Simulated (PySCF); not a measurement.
SMILES COC[C@@]1(Cl)C=C1F, C5H6ClFO

Molfile (atoms numbered from 1):
```
C5H6ClFO
     RDKit          3D

 14 14  0  0  0  0  0  0  0  0999 V2000
   -1.7454   -0.7342    0.3002 C   0  0  0  0  0  0  0  0  0  0  0  0
   -1.0701   -0.1880   -0.8091 O   0  0  0  0  0  0  0  0  0  0  0  0
   -0.3205    0.9656   -0.5375 C   0  0  0  0  0  0  0  0  0  0  0  0
    1.0708    0.6405   -0.0094 C   0  0  1  0  0  0  0  0  0  0  0  0
    2.0354    2.1451    0.1446 Cl  0  0  0  0  0  0  0  0  0  0  0  0
    1.3849   -0.4933    0.9279 C   0  0  0  0  0  0  0  0  0  0  0  0
    1.7714   -0.6184   -0.3122 C   0  0  0  0  0  0  0  0  0  0  0  0
    2.3842   -1.3194   -1.2304 F   0  0  0  0  0  0  0  0  0  0  0  0
   -2.3901    0.0143    0.7753 H   0  0  0  0  0  0  0  0  0  0  0  0
   -1.0514   -1.1333    1.0469 H   0  0  0  0  0  0  0  0  0  0  0  0
   -2.3571   -1.5447   -0.0905 H   0  0  0  0  0  0  0  0  0  0  0  0
   -0.8395    1.6222    0.1751 H   0  0  0  0  0  0  0  0  0  0  0  0
   -0.2177    1.4957   -1.4899 H   0  0  0  0  0  0  0  0  0  0  0  0
    1.3444   -0.8527    1.9269 H   0  0  0  0  0  0  0  0  0  0  0  0
  1  2  1  0
  2  3  1  0
  3  4  1  0
  4  5  1  1
  4  6  1  0
  6  7  2  0
  7  8  1  0
  7  4  1  0
  1  9  1  0
  1 10  1  0
  1 11  1  0
  3 12  1  0
  3 13  1  0
  6 14  1  0
M  END
```

Computed with GIAO B97-2/pcSseg-1 magnetisability, rotational g tensor and spin-rotation constants, non-relativistic, gas phase (PySCF 2.14.0). Geometry: GFN2-xTB.

Question: Give the nuclear spin-rotation constants along the inertial axes (H = +C I·J) beside the isotropic shieldings.

Answer: Rotational constants 2.0500, 1.3425, 0.9687 GHz. A star marks the isotopologue with that one atom substituted, in its own axes.
```csv
atom,isotope,Caa (kHz),Cbb (kHz),Ccc (kHz),mean (kHz),σ (ppm)
Cl5,35Cl,0.236,0.383,0.355,0.325,716.1
F8,19F,-0.368,1.857,1.552,1.014,307.6
H9,1H,-0.200,0.053,-0.108,-0.085,28.8
H10,1H,-0.146,-0.099,-0.015,-0.086,28.3
H11,1H,0.034,-0.099,-0.098,-0.054,28.2
H12,1H,-0.220,0.036,-0.082,-0.088,28.5
H13,1H,-0.207,-0.132,0.051,-0.096,27.5
H14,1H,-0.239,-0.147,0.076,-0.103,26.4
C1,13C*,0.415,0.301,0.179,0.298,126.2
O2,17O*,-0.163,-0.076,-0.095,-0.111,301.5
C3,13C*,0.370,0.322,0.255,0.316,111.3
C4,13C*,0.241,0.356,0.247,0.281,121.3
C6,13C*,0.261,0.446,0.276,0.328,98.7
C7,13C*,0.534,0.750,0.248,0.511,24.9
```
For the geometry as given, no vibrational averaging.

Question: How do the rotational constants and the g tensor change when H9, H10, H11, H12, H13, H14 are replaced by deuterium?

Answer: Constants 1.9053, 1.2157, 0.9046 GHz; g -0.0073, -0.0139, -0.0098, against -0.0072, -0.0155, -0.0104 before.

Time and hardware: the PySCF run behind this (14 atoms in its input) needed 17 s on one thread of AMD EPYC 9R45, with a peak memory of 0.78 GiB. The host was shared with other jobs.
